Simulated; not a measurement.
Results at the PBE0-D4/def2-TZVP geometry: size of the dipole moment (PBE/def2-TZVPP) 2.73 D; HOMO energy (PBE/def2-TZVPP) -5.88 eV; HOMO–LUMO gap (PBE0/def2-TZVPP) 5.73 eV.

Each molecule was computed in one conformer, which needn't be the lowest.

(1) Which molecule gave them?
A. `C/N=C\C=C(\NC)OC`
B. `O=C(/C=C(\O)c1ccccc1)C(F)(F)F`
C. `CC(C)(C)C(=O)CC=O`
D. `CC(=O)/C=C(\O)C(C)C`

Results:

(1) D. The others give `O=C(/C=C(\O)c1ccccc1)C(F)(F)F`: 7.16, -5.95, 5.02; `C/N=C\C=C(\NC)OC`: 5.35, -4.90, 5.46; `CC(C)(C)C(=O)CC=O`: 2.50, -5.76, 6.07.

Wall times of runs on species here: PBE0-D4/def2-TZVP relaxation (4 runs), 14 to 94 s each. They ran on one NVIDIA H100 GPU, with 4 to 11 threads of AMD EPYC 7R13. Shared hosts and GPUs; development build.
